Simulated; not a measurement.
Hf2+, 70 electrons, occupied as [Xe] 4f14 5d2.

All-electron calculation, Dirac Kohn-Sham, PBEsol, spin-unpolarised, spherical densities, finite nucleus; open shells fill j = l - 1/2 first; Fermi nuclear charge, rms radius 5.347 fm. Program: a radial shooting solver on a logarithmic mesh with Libxc functionals.

Energy parts (hartree):
total: -15090.2546
kinetic: 16871.7478
electron-nucleus: -37542.2510
Hartree: 5884.9661
exchange-correlation: -304.7174

Orbitals (lengths in bohr, moments of r in powers of bohr; <r^-3> diverges for s and p1/2; r(max) is where P^2 peaks):
orbital  occ.  eigenvalue (hartree)   r(max)      <r>      <r^2>  <r^-3>
1s1/2       2             -2394.902  0.01191  0.01900  0.0004955       -
2s1/2       2             -409.7958  0.06828  0.07980   0.007588       -
2p1/2       2             -391.5267  0.05092  0.06613   0.005434       -
2p3/2       4             -347.7543  0.05755  0.07386   0.006640   14840
3s1/2       2             -93.78023   0.1925   0.2083    0.04972       -
3p1/2       2             -85.65767   0.1804   0.1981    0.04573       -
3p3/2       4             -76.27855   0.1941   0.2125    0.05240    3317
3d3/2       4             -62.48664   0.1524   0.1864    0.04081   571.1
3d5/2       6             -60.44022   0.1562   0.1908    0.04265   490.3
4s1/2       2             -19.31486   0.4379   0.4683     0.2479       -
4p1/2       2             -15.98480   0.4383   0.4746     0.2568       -
4p3/2       4             -13.83528   0.4674   0.5076     0.2934   760.1
4d3/2       4              -8.35297   0.4660   0.5286     0.3245   113.6
4d5/2       6              -7.95927   0.4753   0.5402     0.3387   95.48
4f5/2       6              -1.19757   0.4517   0.6703     0.5809   16.01
4f7/2       8              -1.13342   0.4569   0.6830     0.6053   15.23
5s1/2       2              -3.00145    1.016    1.136      1.453       -
5p1/2       2              -2.05831    1.099    1.265      1.817       -
5p3/2       4              -1.77162    1.187    1.373      2.141   99.15
5d3/2       2              -0.62077    1.614    2.078      5.092   6.362
5d5/2       0              -0.59948    1.663    2.139      5.397   5.200
6s1/2       0              -0.63563    2.664    2.998      10.08       -
6p1/2       0              -0.45639    3.186    3.603      14.58       -
6p3/2       0              -0.42401    3.427    3.842      16.55   11.57

The highest occupied level is 5d3/2 at -16.892 eV. The configuration is held as typed, so some empty levels lie below it. Summed over all electrons, <r^2> = 40.00 bohr^2, which gives a Langevin (diamagnetic) susceptibility term of -31.7 x 10^-6 cm^3/mol. For comparison, the ionisation energy in NIST's Atomic Spectra Database is 22.55 eV (theoretical). In exact Kohn-Sham theory the highest level is minus the ionisation energy, but local and semilocal functionals leave it too shallow, through self-interaction and a potential that decays too fast; potentials with the right tail come closer. The density falls to 0.001 e/bohr^3 at r = 3.68 bohr. The electron density at the nucleus is 1.207e+06 e/bohr^3.

Beside tabulated values, note that spin-unpolarised runs miss the spin-polarisation part of the exchange energy of open shells.

The run behind this took 0.22 s of wall time on one thread (processor not recorded).
